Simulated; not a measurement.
`OBCCO` + H₂Te → `OB[TeH]` + `CCO`  (ligand exchange at a B–C bond)

Calculated with an electronic-structure code (gas phase, PBE0-D4/def2-TZVP geometries, no zero-point term in ΔE). CCSD(T)/CBS adds triple-zeta CCSD(T) − MP2 to the extrapolated MP2 energy (def2 sets, frozen cores). Functionals use def2-TZVPP. B3LYP here is the variant with VWN-RPA as its local correlation; programs differ in this. Elements past krypton have def2 core potentials. For Te outer-core shells are correlated without core-valence functions, which leaves a few kJ/mol of doubt a bond. Each species was taken in one conformer, which may not be the lowest.

`OBCCO`:

Z-matrix (Å, degrees):
```
C
B 1 1.564
C 1 1.518 2 114.9
H 1 1.101 2 106.0 3 118.8
H 1 1.097 2 110.6 3 -126.5
O 2 1.355 1 119.1 3 144.3
H 2 1.207 1 121.7 3 -37.2
O 3 1.413 1 113.5 2 170.5
H 3 1.093 1 110.1 2 52.4
H 3 1.100 1 110.1 2 -65.2
H 6 0.960 2 113.3 1 177.5
H 8 0.961 3 108.1 1 56.2
```

H₂Te:

Z-matrix (Å, degrees):
```
Te
H 1 1.656
H 1 1.656 2 90.4
```

`OB[TeH]`:

Cartesian coordinates in Å:
```
O 1.369 0.679 -0.513
B 0.079 0.407 -0.236
Te -0.562 -1.374 0.825
H 2.015 0.035 -0.212
H -0.749 1.186 -0.595
H -2.152 -0.933 0.730
```

`CCO`:

Cartesian coordinates in Å:
```
C 0.051 -0.304 -0.860
C -0.206 -0.152 0.624
O 0.609 0.832 1.225
H -0.561 -1.106 -1.280
H 1.102 -0.535 -1.046
H -0.196 0.617 -1.398
H 0.027 -1.083 1.145
H -1.270 0.060 0.804
H 0.443 1.670 0.786
```

| level | ΔE (kJ/mol) |
| --- | --- |
| r2SCAN-D4 | -50.3 |
| ωB97M-V | -41.1 |
| B3LYP | -45.7 |
| SCS-MP2/def2-QZVPP | -51.2 |

What does CCSD(T)/CBS give? (Estimate.)

The calculation gave: -49.4 kJ/mol. The listed levels differ from it by -0.9, 8.3, 3.7, -1.8 kJ/mol.

Largest T1 diagnostic among the species: 0.013.

In def2-TZVPP, CCSD(T) changes the Hartree–Fock value by −4.9 kJ/mol (the triples alone add −2.6 kJ/mol) and MP2 changes it by −11.9 kJ/mol.

CCSD(T)/CBS has its own doubt, a few kJ/mol and more with outer-core shells, so smaller differences from it don't rank the levels.

Wall-clock times of runs on species here (3 to 12 atoms): PBE0-D4/def2-TZVPP single point (4 runs), 0.25 to 6.5 s each on 2 to 4 threads; r2SCAN-D4/def2-TZVPP single point (4 runs), 0.6 to 12 s each on 2 to 4 threads; B97M-V/def2-TZVPP single point (3 runs), 0.9 to 16 s each on 2 threads; PBE0-D4/def2-TZVP relaxation (4 runs), 1.4 to 80 s each on 2 to 4 threads; MP2/def2-QZVPP single point (3 runs), 15 to 33 s each on 2 to 4 threads; PBE0-D4/def2-TZVP vibrational analysis (3 runs), 1.5 s to 1.7 min each on 2 threads. They ran on Arm Neoverse V1 or Intel Xeon at 2.5 GHz (where recorded). Some hosts were shared with other jobs. The program was a development build.
